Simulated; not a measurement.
Someone proposes this structure and relaxes it. BF4, start shape: square pyramidal with the centre at the apex.

```xyz
5

B      0.0000     0.0000     0.4830
F      1.2947     0.0000    -0.1207
F      0.0000     1.2947    -0.1207
F     -1.2947     0.0000    -0.1207
F      0.0000    -1.2947    -0.1207
```
Charge 0, spin multiplicity 2.

The numbers are results of PBE0-D3(BJ)/def2-TZVP, unrestricted, not measurements.

After 6 energy evaluations the energy has fallen by 4.73 eV and the intended bonds are there, in a shape that is square planar. The end point (D4h): saddle of order 3, 521i, 521i, 229i cm⁻¹. The lowest imaginary mode moves mainly B1.
Displaced along the imaginary mode, the structure relaxes by a further 2.72 eV and now it ends as a complex of BF3 + F (closest contact F2···F3 3.0 Å). No longer counted as bonds: B1–F2 (1.43 → 3.46 Å). The end point (C2v): first-order saddle, 103i cm⁻¹ (smaller imaginary values count as noise). The lowest imaginary mode moves mainly F3, F5, F2, F4.
Displaced along the imaginary mode, the structure relaxes by a further 0.012 eV and now the bonds are those of the previous point, in a shape that is trigonal planar (now against before: another conformation or arrangement). The end point (Cs): very flat minimum (lowest mode 7i cm⁻¹; its symmetry is not resolved).

Final geometry:
```xyz
5

B     -0.6968     0.0877    -0.0005
F      2.6974    -0.3010     0.0021
F     -0.2825     1.3300    -0.0025
F     -1.9792    -0.1808     0.0026
F      0.1749    -0.8955    -0.0015
```

Another start of this set ends 0.024 eV lower at this level (BF3 + F, closest contact B···F 2.77 Å; Cs). At the end point <S²> = 0.75. At point 2, the end point: Which piece holds the spin is not read from the run. At the end point: Distances between the pieces and their soft modes are only loosely converged. Bonds are judged by distance (1.2 times the sum of covalent radii, 1.32 for bridging hydrogen, 1.5 where pieces are held stiffly; atoms across a flat four-ring of two O, N, S or halogen bridges, and doubly bridged s-block atoms, are not joined).
